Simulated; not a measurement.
Ac38+, configuration [Kr] 4d10 4f5.

All-electron calculation, non-relativistic Kohn-Sham, PBE, spin-polarised, spherical densities, point nucleus; open shells are filled with parallel spins first (spin-orbit coupling, left out, can overturn this in heavy ions); relativity is left out, which matters for an element this heavy. Program: a radial shooting solver on a logarithmic mesh with Libxc functionals.

Energy parts (eV):
| part | energy |
|---|---|
| total | -623499.99 |
| kinetic | 623415.92 |
| electron-nucleus | -1401709.39 |
| Hartree | 164404.88 |
| exchange-correlation | -9611.40 |

Orbitals (lengths in bohr, moments of r in powers of bohr; r(max) is where P^2 peaks; r(90%) holds 90 % of the orbital's charge):
orbital,occ.,eigenvalue (eV),<r^2>,r(max),<1/r>,r(90%)
1s down,1,-95211.76,0.0003858,0.01128,88.44,0.0302
1s up,1,-95211.74,0.0003858,0.01128,88.44,0.0302
2s up,1,-17594.33,0.005941,0.06111,20.94,0.109
2s down,1,-17593.74,0.005940,0.06111,20.94,0.109
2p up,3,-17049.66,0.004367,0.04731,20.98,0.0969
2p down,3,-17049.32,0.004366,0.04731,20.98,0.0968
3s up,1,-5449.178,0.03560,0.1652,8.264,0.257
3s down,1,-5439.104,0.03554,0.1651,8.273,0.257
3p up,3,-5188.103,0.03251,0.1549,8.223,0.249
3p down,3,-5179.038,0.03245,0.1548,8.233,0.249
3d up,5,-4702.026,0.02467,0.1210,8.157,0.224
3d down,5,-4695.653,0.02460,0.1208,8.166,0.224
4s up,1,-2282.321,0.1468,0.3517,3.941,0.511
4s down,1,-2273.239,0.1472,0.3520,3.931,0.512
4p up,3,-2162.891,0.1455,0.3474,3.881,0.512
4p down,3,-2153.680,0.1460,0.3477,3.870,0.513
4d up,5,-1944.396,0.1395,0.3321,3.764,0.510
4d down,5,-1934.602,0.1402,0.3325,3.752,0.511
4f up,5,-1657.615,0.1192,0.2748,3.580,0.485
4f down,0,-1645.738,0.1200,0.2755,3.571,0.487

The highest occupied level is 4f up at -1657.6 eV. The electron density at the nucleus is 5.08e+05 e/bohr^3. Spin moment in Bohr magnetons: 5.

Run time: the calculation behind this took 0.14 s of wall time on one thread (processor not recorded).
